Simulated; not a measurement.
Reactions of Cl₃FH₂Si₂, SMILES `F[Si](Cl)(Cl)[SiH2]Cl`.

Isolated molecules relaxed with PBE0-D4/def2-TZVP; ΔE leaves out vibrations. CCSD(T)/CBS is the MP2 limit (def2-TZVPP, def2-QZVPP) plus CCSD(T) − MP2 in def2-TZVPP, frozen cores. This one scheme is used for every species. Functionals use def2-TZVPP. def2 core potentials past Kr. For I, Se outer-core shells are correlated without core-valence functions, which leaves a few kJ/mol of doubt a bond. Scalar relativity is left out up to krypton. One conformer a species, not always the lowest.

| reaction | HF/CBS(def2) (eV) | MP2/CBS(def2) (eV) | ωB97M-V (eV) |
| --- | --- | --- | --- |
| `F[Si](Cl)(Cl)[SiH2]Cl` + `O[SiH2][SiH](F)Cl` → `O[SiH2][Si](F)(Cl)Cl` + `F[SiH](Cl)[SiH2]Cl` | -0.04 | 0.01 | 0.01 |
| `F[Si](Cl)(Cl)[SiH2]Cl` + H₂ → `F[SiH](Cl)[SiH2]Cl` + HCl | 0.67 | 0.99 | 0.90 |
| `F[Si](Cl)(Cl)[SiH2]Cl` + `COC(C)=O` → `C[SiH2]Cl` + `CC(=O)O[Si](F)(Cl)Cl` | -2.06 | -2.07 | -1.99 |
| `F[Si](Cl)(Cl)[SiH2]Cl` + `C[SeH]` → `C[Se][SiH2]Cl` + `F[SiH](Cl)Cl` | -0.83 | -0.92 | -0.79 |
| `F[Si](Cl)(Cl)[SiH2]Cl` + `[BH2][AlH2]` → `F[Si]([SiH3])(Cl)Cl` + `[AlH2][BH]Cl` | -0.02 | -0.10 | -0.12 |
| `F[Si](Cl)(Cl)[SiH2]Cl` + HI → `F[Si](Cl)(Cl)I` + `[SiH3]Cl` | -0.90 | -1.01 | -0.85 |
| `F[Si](Cl)(Cl)[SiH2]Cl` + H₂O → `O[SiH2][Si](F)(Cl)Cl` + HCl | 0.00 | 0.17 | 0.10 |
| `F[Si](Cl)(Cl)[SiH2]Cl` + `C=C[SiH2]O[SiH3]` → `F[Si](Cl)(Cl)O[SiH3]` + `C=C[SiH2][SiH2]Cl` | -0.32 | -0.29 | -0.29 |
| `F[Si](Cl)(Cl)[SiH2]Cl` + `CS[SiH]1CC1` → `CS[Si](F)(Cl)Cl` + `Cl[SiH2][SiH]1CC1` | -0.14 | -0.26 | -0.24 |
| `F[Si](Cl)(Cl)[SiH2]Cl` + `CO[SiH](O)F` → `O[SiH](F)[SiH2]Cl` + `CO[Si](F)(Cl)Cl` | 0.15 | 0.14 | 0.12 |

Give the CCSD(T)/CBS values in the same order. (Best estimate.)

The calculation gave: 0.00, 0.88, -1.96, -0.81, -0.13, -0.86, 0.13, -0.30, -0.24, 0.13 eV.

Largest T1 diagnostic: 0.014, for `COC(C)=O`.

Wall times of runs on species here (2 to 13 atoms): CCSD(T)/def2-QZVPP single point (6 runs), 0.15 s to 3.7 min each on 2 threads; PBE0-D4/def2-TZVP vibrational analysis (24 runs), 0.15 s to 3.6 min each on 2 to 4 threads, plus one NVIDIA H100 GPU for one of the runs. They ran on various AMD EPYC, Arm Neoverse and Intel Xeon processors (where recorded). Some hosts and some GPUs were shared, so the times are rough. The program was a development build.
